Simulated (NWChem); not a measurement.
```
          SMILES   formula  geometry optimised at
-  -------------  --------  ---------------------
A           FCCl    CH2ClF          PBE0/def2-SVP
B  C[Si@@H](F)Cl  CH4ClFSi    PBE-D3(BJ)/def2-SVP
C      C1B(CO1)N   C2H6BNO          PBE0/def2-SVP
D         C1COC1     C3H6O          PBE0/def2-SVP
```

Task: Rank by vertical ionisation energy (ΔSCF), lowest first, as NWChem gives it at PBE/def2-SVP. Flexible species stand in one conformer each, which need not be the lowest.

Result: C (8.65 eV), D (9.17 eV), B (10.68 eV), A (11.05 eV)
